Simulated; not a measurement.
The numbers below are computed, except where a source is named.
Tm3+, configuration [Xe] 4f12. Level of theory: scalar-relativistic Kohn-Sham, PBE, spin-polarised, spherical densities, finite nucleus; open shells are filled with parallel spins first (spin-orbit coupling, left out, can overturn this in heavy ions); Fermi nuclear charge, rms radius 5.2256 fm (a radial shooting solver on a logarithmic mesh with Libxc functionals).

Unscreened Slater integrals over Kohn-Sham orbitals (cm^-1). They are taken over the spin-up orbitals.

F0(4f,4f): 275220
F2(4f,4f): 129320
F4(4f,4f): 80847
F6(4f,4f): 58082
F0(4f,5p): 169280
F2(4f,5p): 56849
G2(4f,5p): 29058
G4(4f,5p): 22461
F0(4f,5s): 191140
G3(4f,5s): 34634
F0(5p,5p): 140440
F2(5p,5p): 75761
F0(5p,5s): 150530
G1(5p,5s): 100400
F0(5s,5s): 163850

Derived for the open shells (J is the average intra-shell exchange parameter used in DFT+U). 4f: F4/F2 = 0.625, F6/F2 = 0.449, J = (286 F2 + 195 F4 + 250 F6)/6435 = 10450 cm^-1.

The run behind this needed 0.35 s of wall time on one thread (processor not recorded).
